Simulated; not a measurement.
Cf80+, configuration [Ar]. Calculated with a radial shooting solver on a logarithmic mesh with Libxc functionals: scalar-relativistic Kohn-Sham, PBE, spin-polarised, spherical densities, point nucleus.

Normalised radial functions P(r) = r R(r), r in bohr:

r	2p	3s
0.00108	0.0571	0.7647
0.00134	0.0801	0.8592
0.001663	0.1124	0.9569
0.002064	0.1573	1.0536
0.002541	0.2171	1.1399
0.003154	0.3024	1.2138
0.003914	0.4193	1.2594
0.004819	0.5711	1.2615
0.005981	0.7809	1.2015
0.007423	1.0562	1.0563
0.00914	1.3942	0.8163
0.01134	1.8271	0.4489
0.01408	2.3398	-0.0379
0.01747	2.9099	-0.6147
0.02151	3.4672	-1.1886
0.0267	3.9761	-1.6858
0.03314	4.3066	-1.9190
0.0408	4.3499	-1.7330
0.05063	4.0333	-1.0093
0.06284	3.3563	0.2012
0.07737	2.4789	1.5641
0.09603	1.5402	2.7310
0.1192	0.7814	3.1979
0.1479	0.3083	2.8150
0.1821	0.0938	1.9181
0.226	0.0187	0.9574
0.2805	0.0023	0.3363
0.3454	0.0002	0.0824
0.4286	0.0000	0.0116

2p: eigenvalue -28201 eV, 0 radial nodes, <r> = 0.0489 bohr, 90 % of the charge inside 0.0799 bohr. 3s: eigenvalue -12994.3 eV, 2 radial nodes at r = 0.0139, 0.0609 bohr, <r> = 0.127 bohr, 90 % of the charge inside 0.186 bohr.

Time and hardware: the calculation behind this took 0.17 s of wall time on one thread (processor not recorded).
